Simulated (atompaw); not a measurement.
# Plane-wave convergence, PAW (atompaw) potential for boron

```
Element                 : B (Z = 5)
Generator               : atompaw 4.2.0.5
Type                    : PAW
Functional              : PBE
Relativity              : scalar-relativistic
Frozen core             : [He]
Valence charge          : 3
Reference configuration : 2s1.75 2p1.25
Partial waves           : 2s (bound): rc 1.45 bohr; 2s channel at 3.65 Ry: rc 1.45 bohr; 2p (bound): rc 3.00 bohr; 2p channel at 0.2 Ry: rc 3.00 bohr
Local potential         : bessel scheme, radius 2.65 bohr
Core correction         : smooth core density matched at 1.80 bohr
Augmentation charge     : besselshape compensation charge, radius 2.40 bohr; PAW radius 3.00 bohr; waves and projectors: custom polynom2 7 10 vanderbiltortho
```

The pseudo-atom Hamiltonian at the reference potential is diagonalised in spherical Bessel functions j_l(qr) that vanish at 20 bohr, with q² up to the cutoff. All-electron valence levels (Ry): 2s -0.7035, 2p -0.2740.

Q: How do the lowest levels (Ry) of each channel move with the cutoff, and are there ghosts?

A:

```tsv
cutoff (Ry)	s #1	p #1	p #2	d #1	f #1	Σ f·Δε (mRy)
8	-0.6985	-0.2699	0.0282	0.0655	0.1125	13.9
10	-0.6998	-0.2720	0.0280	0.0655	0.1125	8.9
12	-0.7013	-0.2721	0.0280	0.0655	0.1125	6.2
15	-0.7025	-0.2730	0.0280	0.0655	0.1125	3.1
18	-0.7033	-0.2735	0.0279	0.0655	0.1125	1.0
21	-0.7035	-0.2736	0.0279	0.0655	0.1125	0.6
25	-0.7035	-0.2737	0.0279	0.0655	0.1125	0.3
400	-0.7035	-0.2740	0.0279	0.0655	0.1125	0.0
```

Result: no extra level below or beside the all-electron valence levels (s, p, d, f tested); 10 mRy is reached at 10 Ry and 1 mRy at 18 Ry.

The atompaw run behind this needed 0.66 s of wall time on one thread (processor not recorded).
